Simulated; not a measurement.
Results of a calculation; reference values are marked as such.
Spin polarisation of the 5f6 shell in the plutonium ion Pu+. Start: [Rn] 5f(up 3, down 3) 7s(up 0.5, down 0.5); electrons of 5f are moved from spin down to spin up, other shells keep equal spins. Code: a radial shooting solver on a logarithmic mesh with Libxc functionals. Model: scalar-relativistic Kohn-Sham, PBE, spin-polarised, spherical densities, point nucleus. Estimate the energy gained and the exchange splitting at a moment of 6 Bohr magnetons.

Answer. At moment 6 the spin-polarisation energy is -4.663 eV and the 5f exchange splitting 3.098 eV, that is 0.516 eV per Bohr magneton; E = -I m^2/4 would give I = 0.518 eV.

Of two timed runs behind this, the shorter took 0.43 s of wall time and the longer 0.46 s, on one thread (processor not recorded).
